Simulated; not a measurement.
CH$_{4}$ClOSi, SMILES `[CH2][SiH](O)Cl` radical. Charge 0, multiplicity 2.

```xyz
8

C    -1.153   -0.609    0.025
Si    0.278    0.523    0.192
O     1.705   -0.274    0.265
Cl    0.226    1.801   -1.424
H    -1.978   -0.418   -0.652
H    -1.247   -1.504    0.633
H     0.244    1.347    1.417
H     1.925   -0.866   -0.456
```

(1) List the harmonic frequencies (cm⁻¹, unscaled) at PBE0-D4/def2-TZVP. (Best estimate.)

(2) Is this a minimum?

(3) Give the ideal-gas thermochemistry at 298.15 K and 1 bar (rigid rotor, harmonic oscillator; point group C1, symmetry number 1).

(4) And at 400, 500, 600, 800 and 1000 K?

Answers

(1) The calculation gave: 91, 200, 209, 295, 310, 519, 599, 701, 757, 789, 838, 887, 935, 1387, 2264, 3144, 3245, 3916.

(2) Yes, all 18 modes are real.

(3) Zero-point energy 126.1 kJ/mol; H(298) − E = 145.3 kJ/mol; entropy 335.2 J/(mol·K), of which translation 165.7, rotation 109.6, vibration 54.0, electronic 5.8; G(298) − E = 45.4 kJ/mol. Modes under 100 cm⁻¹ are hindered rotations or soft bends, so the harmonic entropy is rough.

(4) 
```
T (K)  H − E (kJ/mol)  S (J/mol/K)  G − E (kJ/mol)
  400           155.9        365.8             9.6
  500           167.6        391.8           -28.3
  600           180.3        414.8           -68.6
  800           207.4        453.8          -155.6
 1000           236.4        486.1          -249.7
```

Wall times of runs on this molecule (8 atoms): PBE0-D4/def2-TZVP relaxation, 33 s; PBE0-D4/def2-TZVP vibrational analysis, 54 s. They ran on 4 threads of Intel Xeon Platinum 8581C. The hosts were shared with other jobs. The program was a development build.
